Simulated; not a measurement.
Problem. Coherent X-ray form factor from a spherical all-electron density. Method: non-relativistic Kohn-Sham, LDA (Slater exchange, Perdew-Wang correlation), spin-unpolarised, spherical densities, point nucleus; computed with a radial shooting solver on a logarithmic mesh with Libxc functionals.

sin(theta)/lambda (1/angstrom)  f0 (electrons)
0.05                                    59.899
0.1                                     59.597
0.15                                    59.099
0.2                                     58.412
0.25                                    57.545
0.3                                     56.511
0.4                                     54.001
0.5                                     51.013
0.6                                     47.692
0.8                                     40.640
1                                       33.870
1.25                                    26.794
1.5                                     21.639
2                                       15.888

The species is in the configuration that NIST lists as its ground one. Which atom or ion scatters so?

Solution. The actinium ion Ac29+, [Kr] 4d10 4f14. Extrapolating in s^2 from the first two rows gives f0(0) = 60.0, near the electron count 60; among species with that count, the fall with angle is slower the higher Z, and the table is that of Z = 89; from so few rows the species is fixed only to a neighbour or two.

Run time: the run behind this took 0.13 s on one thread (processor not recorded).
